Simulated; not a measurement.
Results of a calculation; reference values are marked as such.
Minus the highest occupied eigenvalue as an estimate of the ionisation energy, Gd40+ to Gd59+. The LB94 potential has the -1/r tail that LDA and GGA lack but no energy functional. Level of theory: Dirac Kohn-Sham, LB94 model potential, spin-unpolarised, spherical densities, finite nucleus; open shells fill j = l - 1/2 first; Fermi nuclear charge, rms radius 5.1569 fm (a radial shooting solver on a logarithmic mesh with Libxc functionals).

species,configuration,HOMO,-e(HOMO) (eV),<r> (bohr),"IE, NIST (eV)",kind
Gd40+,[Ar] 3d6,3d5/2,3033.4,0.208,3050,theory
Gd41+,[Ar] 3d5,3d5/2,3144.2,0.206,3160,theory
Gd42+,[Ar] 3d4,3d3/2,3295.0,0.200,3312,theory
Gd43+,[Ar] 3d3,3d3/2,3410.5,0.199,3424,theory
Gd44+,[Ar] 3d2,3d3/2,3527.4,0.197,3546,theory
Gd45+,[Ar] 3d1,3d3/2,3645.8,0.195,3660,theory
Gd46+,[Ar],3p3/2,3974.8,0.224,3980,theory
Gd47+,[Ne] 3s2 3p5,3p3/2,4079.5,0.223,4080,theory
Gd48+,[Ne] 3s2 3p4,3p3/2,4185.0,0.222,4191,theory
Gd49+,[Ne] 3s2 3p3,3p3/2,4291.4,0.220,4294,theory
Gd50+,[Ne] 3s2 3p2,3p1/2,4586.5,0.209,4578,theory
Gd51+,[Ne] 3s2 3p1,3p1/2,4699.3,0.207,4693,theory
Gd52+,[Ne] 3s2,3s1/2,4935.0,0.219,4914,theory
Gd53+,[Ne] 3s1,3s1/2,5042.5,0.218,5025,theory
Gd54+,[Ne],2p3/2,11241.9,0.0825,11273,theory
Gd55+,[He] 2s2 2p5,2p3/2,11527.7,0.0819,11552,theory
Gd56+,[He] 2s2 2p4,2p3/2,11815.8,0.0813,11861,theory
Gd57+,[He] 2s2 2p3,2p3/2,12106.0,0.0807,12147,theory
Gd58+,[He] 2s2 2p2,2p1/2,13174.1,0.0738,13183,theory
Gd59+,[He] 2s2 2p1,2p1/2,13491.2,0.0733,13521,theory

Reference values: NIST Atomic Spectra Database (exp. = measured, semi-emp. = semi-empirical, theory = theoretical value adopted there). Spin polarisation and multiplet splitting are left out.

Beside tabulated values, note that spin-unpolarised runs miss the spin-polarisation part of the exchange energy of open shells.

Timing: 20 timed runs behind this took 0.03 to 0.07 s of wall time each (median 0.05 s), on one thread (processor not recorded).
